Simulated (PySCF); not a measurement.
Dipole moment and polarisability of ZrCpCl3

ZrCpCl3, C₅H₅Cl₃Zr (singlet state).
Cartesian coordinates in Å at the PBE0-D3(BJ)/def2-SVP level; atoms count from 1:
```
atom  x, y, z in Å
Zr1    0.076    0.000   -1.350
C2    -1.248   -0.091    0.752
C3    -0.502    1.114    0.808
C4     0.869    0.774    0.884
C5     0.972   -0.641    0.891
C6    -0.335   -1.175    0.814
H7    -2.331   -0.171    0.662
H8    -0.911    2.122    0.767
H9     1.704    1.474    0.912
H10    1.898   -1.213    0.928
H11   -0.597   -2.231    0.781
Cl12   2.300   -0.003   -2.121
Cl13  -0.959    1.865   -2.344
Cl14  -0.957   -1.867   -2.342
```

Level: B3LYP/def2-SVPD (PySCF), static field, nuclei fixed, core orbitals frozen in the response. The polarisability tensor in these axes (au):

```
x   132.99   0.10   0.39
y     0.10 131.86  -0.01
z     0.39  -0.01 133.19
```

**Question.** Give the principal values, the mean and the anisotropy Δα = √{½[(α1 − α2)² + (α2 − α3)² + (α1 − α3)²]}.

**Answer.** Principal values 131.85, 132.69 and 133.50 au; mean 132.68 au = 19.66 Å³ = 21.88 × 10⁻⁴⁰ C²·m²/J; Δα = 1.43 au (1 % of the mean).

**Question.** What is the dipole moment, and where does it point?

**Answer.** (-0.23, 0.00, 4.22) D, 4.23 D in size, pointing from the negative to the positive side. Measured along this direction, the outermost atoms are Cl13, Cl14 and Cl12 at the negative end and C5, C3, C4, C6 and 6 more at the positive end.

**Question.** What would n − 1 = 2πNα be for an ideal gas of these molecules at 400 K and 1 atm, electronic part alone?

**Answer.** N = p/kT = 1.8347 × 10¹⁹ cm⁻³, so n − 1 = 2π × N × 19.66 × 10⁻²⁴ cm³ = 2267 × 10⁻⁶ at long wavelengths.

**Question.** What molar refraction does this α imply?

**Answer.** Lorentz–Lorenz: R = (4π/3)N_A α = 2.5225 cm³/(mol·Å³) × 19.66 Å³ = 49.6 cm³/mol, in the limit of long wavelengths.

**Question.** Find the Langevin capture rate constant for O2+ (31.990 u) meeting this molecule (259.850 u), k = 2.342 × 10⁻⁹ cm³/s × √(α in Å³ / reduced mass in u).

**Answer.** The reduced mass is 28.48 u, so k = 1.95 × 10⁻⁹ cm³/s. The formula leaves out the permanent dipole, which adds to the capture rate.

Isolated species at its PBE0-D3(BJ)/def2-SVP geometry, gas phase. Atoms past krypton carry effective core potentials; spin–orbit coupling is left out.

Timing: the TDDFT B3LYP/def2-SVPD run behind this (14 atoms in its input) needed 71 s (wall time) on one thread of Arm Neoverse V2, with a peak memory of 1.2 GiB. The host was shared, so the time is rough.
